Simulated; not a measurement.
Coupled-cluster diagnostics for B7C2⁻.

Geometry of the singlet (B3LYP-D4/def2-SVPD):

```xyz
9

B    -0.331    1.638   -0.863
B     0.110   -1.607    1.238
B    -1.098    1.239    0.892
B     1.204   -1.038   -1.265
B     0.543    0.349   -1.303
B     1.008   -2.030   -0.020
B    -0.596   -0.243    1.304
C    -1.163    2.341    0.023
C     0.322   -0.648   -0.006
```

Correlated methods freeze 9 core orbitals. Another isomer (singlet) lies 1.31 eV lower at PBE0-D4/def2-TZVPD; other spin states weren't run for this one.

**Question.** Estimate the CCSD(T) correlation energy, the shares of MP2 and (T), T1 and the reference's ⟨S²⟩ for: charge -1, singlet, own geometry in def2-SVPD; and the rough time on 4 threads of Arm Neoverse V2 on a shared host.

**Answer.** 
```tsv
state	basis	correlation (eV)	MP2 share (%)	(T) share (%)	T1	⟨S²⟩ (pure)	wall time	remarks
charge -1, singlet, own geometry	def2-SVPD	-25.575	92.1	7.1	0.021	0.00 (0.00)	44 s	large T1 (0.021), restricted SCF unstable
```
Customary marks for T1 are 0.02 (closed shells), 0.045 (open shells) and about 0.05 (3d metals). T1 exceeds 0.02 in 1 of 1 rows and 0.045 in 0; the higher it lies, the less the single-reference result can be trusted.
